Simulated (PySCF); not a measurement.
Species: C10H9F.
Cartesian coordinates in Å at the PBE0-D3(BJ)/def2-SVP level; atoms count from 1:
```xyz
20
C10H9F angstrom
F     -3.670    0.772   -0.455
C     -2.480    1.442   -0.549
C     -1.328    0.502   -0.517
C     -1.389   -0.843   -0.424
C     -0.015   -1.440   -0.425
C      0.879   -0.238   -0.531
C      2.262   -0.137   -0.576
C      2.845    1.130   -0.677
C      2.051    2.278   -0.733
C      0.659    2.184   -0.687
C      0.076    0.920   -0.586
H     -2.411    2.164    0.286
H     -2.473    2.025   -1.489
H     -2.312   -1.419   -0.358
H      0.184   -2.024    0.492
H      0.132   -2.139   -1.268
H      2.890   -1.031   -0.534
H      3.933    1.224   -0.714
H      2.525    3.259   -0.812
H      0.046    3.088   -0.730
```

Computed with PySCF at PBE0/pcSseg-1, non-relativistic, on one gas-phase PBE0-D3(BJ)/def2-SVP geometry that isn't relaxed in the solvent. The solvent is an IEF-PCM continuum (cavity from Bondi-type radii × 1.2). Only the electrostatic response of the medium enters.

Gas phase at PBE0/pcSseg-1: HOMO -6.44 eV, LUMO -0.81 eV, dipole 1.36 D.

What does the continuum do to the energy, the frontier levels and the dipole at PBE0/pcSseg-1 in benzene and dichloromethane?

```tsv
solvent	ε	E(solvent) − E(gas) (kcal/mol)	polarisation term (kcal/mol)	distortion of the solute (kcal/mol)	HOMO (eV)	LUMO (eV)	dipole (D)
benzene	2.271	-2.29	-2.42	0.13	-6.42	-0.78	1.45
dichloromethane	8.93	-4.52	-5.02	0.50	-6.44	-0.79	1.54
```

The polarisation term is half the interaction of the solute with the surface charges that it induces; the rest is the cost of distorting the solute's density. The sum is the electrostatic part of solvation alone. From benzene to dichloromethane the lowering changes by a factor 1.97, Onsager's factor (ε − 1)/(2ε + 1) by 1.83 and ε itself by 3.9.

Which radius a makes the point-dipole formula ΔE = −[(ε − 1)/(2ε + 1)]·μ²/a³ give the value in dichloromethane, with the gas-phase dipole?

μ = 0.535 au and |ΔE| = 0.00720 Eh give a = 1.35 Å; the farthest nucleus lies 3.87 Å from the centroid of the nuclei, so such a sphere wouldn't even hold the nuclei. The formula assumes a rigid point dipole at the centre of a sphere.

Give the dipole vector in the frame of the coordinates (D, pointing from negative to positive charge), gas and dichloromethane.

Gas (1.36, 0.06, -0.06), solvent (1.53, 0.11, -0.07). Its length changes by +13 % and its direction by 2°.

Which IAO charges (PBE0/pcSseg-1) respond most in benzene (means over atoms taken as equivalent)?

| atoms | environment | gas (e) | solvent (e) | change |
| --- | --- | --- | --- | --- |
| F1 | alkyl fluorine | -0.318 | -0.325 | -0.007 |
| H20 | aromatic hydrogen | +0.144 | +0.150 | +0.006 |
| H12/H13 | methylene hydrogen | +0.145 | +0.151 | +0.006 |
| C9 | aromatic CH carbon | -0.151 | -0.156 | -0.005 |
| C8 | aromatic CH carbon | -0.156 | -0.161 | -0.005 |
| H17 | aromatic hydrogen | +0.149 | +0.154 | +0.005 |

The run took 53 s wall on one thread, Arm Neoverse V2 (aarch64), no GPU, shared host with 96 logical CPUs at a one-minute load of 75, and the process peaked at 1.3 GiB of memory. This is the whole shielding run at PBE0/pcSseg-1 in dichloromethane, SCF included.
